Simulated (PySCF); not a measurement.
Input for PySCF:
```python
from pyscf import gto, scf, dft, tdscf

mol = gto.M(
    atom='''
B     0.49799479   -0.39248736    0.72186990
F     1.77653276   -0.63901127    0.86289394
F    -0.27959904   -0.68553688    1.74045271
N     0.00432106    0.16851257   -0.45668734
C    -0.76105003    0.64115656   -1.24167227
O    -1.42829056    1.10710535   -2.04907807
''',
    basis='6-31g',
    verbose=4,
)

mf = dft.RKS(mol)
mf.xc = 'lc_wpbe'
mf.kernel()
td = mf.TDA()
td.nstates = 5
td.kernel()
td.analyze()
```

**Question.** What does this run give for the HOMO-LUMO gap, HOMO energy, dipole moment, excitation energies found, nuclear repulsion energy?

**Answer.** 
| Property | Result |
|---|---|
| HOMO-LUMO gap | 13.60 eV |
| HOMO energy | -12.17 eV |
| dipole moment | 0.33 D |
| excitation energies found | 6.64, 7.49, 7.99, 9.86, 10.53 eV |
| nuclear repulsion energy | 196.0166 Eh |

**Question.** Roughly what does it cost on one core?

**Answer.** around 50 core-seconds (rough).
